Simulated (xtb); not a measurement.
H4Al2F2, singlet, from a rough starting geometry (GFN-xTB shapes and energies of metal compounds can be far from the true ones); GFN2-xTB (xtb 6.7.1).

Input for xtb:
```
$ xtb mol.xyz --gfn 2 --opt vtight --json

# file mol.xyz
8

Al     1.38788477    -0.03029649     0.03090081
Al    -1.42649772     0.01529817     0.01037149
F     -0.01778636     1.16604789    -0.00486746
H      2.09933114     0.01487648     1.35520455
H      2.02958717    -0.04227651    -1.40984515
F     -0.02112747    -1.12735198     0.01188585
H     -2.04042744    -0.01570038     1.38228899
H     -2.02907201    -0.03072560    -1.37975959
```

Problem. Write the output that xtb gives for this input, abridged.

Solution. 
```
   ID    Z sym.   atoms
    1   13 Al     1, 2
    2    9 F      3, 6
    3    1 H      4, 5, 7, 8

           -------------------------------------------------
          |                Calculation Setup                |
           -------------------------------------------------

           -------------------------------------------------
          |                 G F N 2 - x T B                 |
           -------------------------------------------------

          ...................................................
          :                      SETUP                      :
          :.................................................:
          :  # basis functions                  32          :
          :  # atomic orbitals                  30          :
          :  # shells                           14          :
          :  # electrons                        24          :
          :  max. iterations                   250          :
          :  Hamiltonian                  GFN2-xTB          :
          :  restarted?                      false          :
          :  GBSA solvation                  false          :
          :  PC potential                    false          :
          :  electronic temp.          300.0000000     K    :
          :  accuracy                    1.0000000          :
          :  -> integral cutoff          0.2500000E+02      :
          :  -> integral neglect         0.1000000E-07      :
          :  -> SCF convergence          0.1000000E-05 Eh   :
          :  -> wf. convergence          0.1000000E-03 e    :
          :  Broyden damping             0.4000000          :
          :  net charge                          0          :
          :  unpaired electrons                  0          :
          ...................................................

 iter      E             dE          RMSdq      gap      omega  full diag
   1    -13.7751894 -0.137752E+02  0.218E+01    6.48       0.0  T
   2    -13.8822444 -0.107055E+00  0.169E+01    5.70       1.0  T
   3    -13.8399418  0.423026E-01  0.527E+00    5.01       1.0  T
   4    -13.9020784 -0.621366E-01  0.293E+00    5.89       1.0  T
   5    -13.9100806 -0.800219E-02  0.404E-01    5.63       1.0  T
   6    -13.9102813 -0.200690E-03  0.169E-01    5.65       1.0  T
   7    -13.9102902 -0.892634E-05  0.675E-02    5.65       1.0  T
   8    -13.9102961 -0.587252E-05  0.523E-02    5.63       1.0  T
   9    -13.9102983 -0.219904E-05  0.290E-03    5.64      12.2  T
  10    -13.9102983  0.240080E-08  0.216E-03    5.64      16.4  T
  11    -13.9102983 -0.485650E-08  0.395E-04    5.64      89.5  T
  12    -13.9102983 -0.934968E-10  0.147E-04    5.64     240.7  T

   *** convergence criteria satisfied after 12 iterations ***

         :::::::::::::::::::::::::::::::::::::::::::::::::::::
         ::                     SUMMARY                     ::
         :::::::::::::::::::::::::::::::::::::::::::::::::::::
         :: total energy             -13.864129173538 Eh    ::
         :: gradient norm              0.025560067082 Eh/a0 ::
         :: HOMO-LUMO gap              5.639044167587 eV    ::
         ::.................................................::
         :: SCC energy               -13.910297214720 Eh    ::
         :: -> isotropic ES            0.073487685565 Eh    ::
         :: -> anisotropic ES          0.006694423625 Eh    ::
         :: -> anisotropic XC         -0.006827535908 Eh    ::
         :: -> dispersion             -0.004155300467 Eh    ::
         :: repulsion energy           0.046168041182 Eh    ::
         :: add. restraining           0.000000000000 Eh    ::
         :: total charge              -0.000000000000 e     ::
         :::::::::::::::::::::::::::::::::::::::::::::::::::::

      -----------------------------------------------------------
     |                   =====================                   |
     |                        A N C O P T                        |
     |                   =====================                   |
     |               Approximate Normal Coordinate               |
     |                Rational Function Optimizer                |
      -----------------------------------------------------------
      -----------------------------------------------------------
     |                   =====================                   |
     |                        A N C O P T                        |
     |                   =====================                   |
     |               Approximate Normal Coordinate               |
     |                Rational Function Optimizer                |
      -----------------------------------------------------------

          ...................................................
          :                      SETUP                      :
          :.................................................:
          :   optimization level         verytight          :
          :   max. optcycles                   200          :
          :   ANC micro-cycles                  20          :
          :   degrees of freedom                18          :
          :.................................................:
          :   RF solver                   davidson          :
          :   write xtbopt.log                true          :
          :   linear?                        false          :
          :   energy convergence         0.1000000E-06 Eh   :
          :   grad. convergence          0.2000000E-03 Eh/α :
          :   maxmium RF displ.          1.0000000          :
          :   Hlow (freq-cutoff)         0.1000000E-01      :
          :   Hmax (freq-cutoff)         5.0000000          :
          :   S6 in model hess.         20.0000000          :
          ...................................................

generating ANC from exact Hessian ...
Using Lindh-Hessian (1995)
 Shifting diagonal of input Hessian by    7.6799980350486588E-003
 Lowest  eigenvalues of input Hessian
[...]
 * total energy  :   -13.8641292 Eh     change       -0.3554490E-11 Eh
 * total energy  :   -13.8653621 Eh     change       -0.1232878E-02 Eh
 * total energy  :   -13.8655915 Eh     change       -0.2294185E-03 Eh
 * total energy  :   -13.8656343 Eh     change       -0.4287244E-04 Eh
 * total energy  :   -13.8656762 Eh     change       -0.4188627E-04 Eh
 * total energy  :   -13.8656843 Eh     change       -0.8058936E-05 Eh
 * total energy  :   -13.8656884 Eh     change       -0.4072635E-05 Eh
 * total energy  :   -13.8656909 Eh     change       -0.2558356E-05 Eh
 * total energy  :   -13.8656932 Eh     change       -0.2301130E-05 Eh
 * total energy  :   -13.8656944 Eh     change       -0.1208194E-05 Eh
 * total energy  :   -13.8656948 Eh     change       -0.3353778E-06 Eh
 * total energy  :   -13.8656948 Eh     change       -0.5135765E-07 Eh
   *** GEOMETRY OPTIMIZATION CONVERGED AFTER 12 ITERATIONS ***
[...]
   2    -13.9091456 -0.113687E-12  0.266E-05    5.70    1331.2  T
   3    -13.9091456  0.106581E-13  0.149E-05    5.70    2377.1  T

   *** convergence criteria satisfied after 3 iterations ***

         :::::::::::::::::::::::::::::::::::::::::::::::::::::
         ::                     SUMMARY                     ::
         :::::::::::::::::::::::::::::::::::::::::::::::::::::
         :: total energy             -13.865694814951 Eh    ::
         :: gradient norm              0.000055001480 Eh/a0 ::
         :: HOMO-LUMO gap              5.700830913518 eV    ::
         ::.................................................::
         :: SCC energy               -13.909144452633 Eh    ::
         :: -> isotropic ES            0.073286463088 Eh    ::
         :: -> anisotropic ES          0.006481795995 Eh    ::
         :: -> anisotropic XC         -0.006316062150 Eh    ::
         :: -> dispersion             -0.004149723318 Eh    ::
         :: repulsion energy           0.043449637682 Eh    ::
         :: add. restraining           0.000000000000 Eh    ::
         :: total charge               0.000000000000 e     ::
         :::::::::::::::::::::::::::::::::::::::::::::::::::::

           -------------------------------------------------
          |                Property Printout                |
           -------------------------------------------------

    * Orbital Energies and Occupations

         #    Occupation            Energy/Eh            Energy/eV
      -------------------------------------------------------------
         1        2.0000           -0.8594682             -23.3873
         2        2.0000           -0.8575930             -23.3363
         3        2.0000           -0.5938670             -16.1599
         4        2.0000           -0.5799529             -15.7813
         5        2.0000           -0.5629317             -15.3182
         6        2.0000           -0.5600374             -15.2394
         7        2.0000           -0.5546555             -15.0929
         8        2.0000           -0.5369208             -14.6104
         9        2.0000           -0.4988606             -13.5747
        10        2.0000           -0.4816359             -13.1060
        11        2.0000           -0.4228247             -11.5056
        12        2.0000           -0.4108469             -11.1797 (HOMO)
        13                         -0.2013452              -5.4789 (LUMO)
        14                         -0.1842969              -5.0150
        15                         -0.1804534              -4.9104
        16                         -0.1797912              -4.8924
        17                         -0.1738309              -4.7302
        18                         -0.1424183              -3.8754
        19                         -0.0995607              -2.7092
        20                         -0.0991969              -2.6993
        21                         -0.0923674              -2.5134
        22                         -0.0132560              -0.3607
        23                          0.1333517               3.6287
       ...                                ...                  ...
        30                          1.1824212              32.1753
      -------------------------------------------------------------
                  HL-Gap            0.2095017 Eh            5.7008 eV
             Fermi-level           -0.3060961 Eh           -8.3293 eV

     #   Z          covCN         q      C6AA      α(0)
     1  13 Al       3.859     0.495    90.616    19.398
     2  13 Al       3.859     0.495    90.616    19.398
     3   9 F        1.334    -0.205    11.281     3.969
     4   1 H        0.885    -0.145     7.464     4.276
     5   1 H        0.885    -0.145     7.464     4.276
     6   9 F        1.334    -0.205    11.281     3.969
     7   1 H        0.885    -0.145     7.463     4.276
     8   1 H        0.885    -0.145     7.464     4.276

 Mol. C6AA /au·bohr⁶  :       1285.353570
 Mol. C8AA /au·bohr⁸  :      61416.852114
 Mol. α(0) /au        :         63.838187

Wiberg/Mayer (AO) data.
largest (>0.10) Wiberg bond orders for each atom

 ---------------------------------------------------------------------------
     #   Z sym  total        # sym  WBO       # sym  WBO       # sym  WBO
 ---------------------------------------------------------------------------
     1  13 Al   3.220 --     5 H    0.891     4 H    0.891     6 F    0.669
                             3 F    0.669
     2  13 Al   3.220 --     8 H    0.891     7 H    0.891     3 F    0.669
                             6 F    0.668
     3   9 F    1.404 --     2 Al   0.669     1 Al   0.669
     4   1 H    0.979 --     1 Al   0.891
     5   1 H    0.979 --     1 Al   0.891
     6   9 F    1.404 --     1 Al   0.669     2 Al   0.668
     7   1 H    0.979 --     2 Al   0.891
     8   1 H    0.979 --     2 Al   0.891
 ---------------------------------------------------------------------------

Topologies differ in total number of bonds
Writing topology from bond orders to xtbtopo.mol

molecular dipole:
                 x           y           z       tot (Debye)
 q only:       -0.000       0.000       0.000
   full:       -0.000       0.000      -0.000       0.001
molecular quadrupole (traceless):
                xx          xy          yy          xz          yz          zz
 q only:        1.208      -0.001       0.854      -0.020      -0.033      -2.062
  q+dip:       -1.411       0.002       0.576       0.013       0.003       0.835
   full:        1.493       0.003       6.180      -0.055      -0.160      -7.674

optimized geometry written to: xtbopt.xyz

           -------------------------------------------------
          | TOTAL ENERGY              -13.865694814951 Eh   |
          | GRADIENT NORM               0.000055001480 Eh/α |
          | HOMO-LUMO GAP               5.700830913518 eV   |
           -------------------------------------------------
```
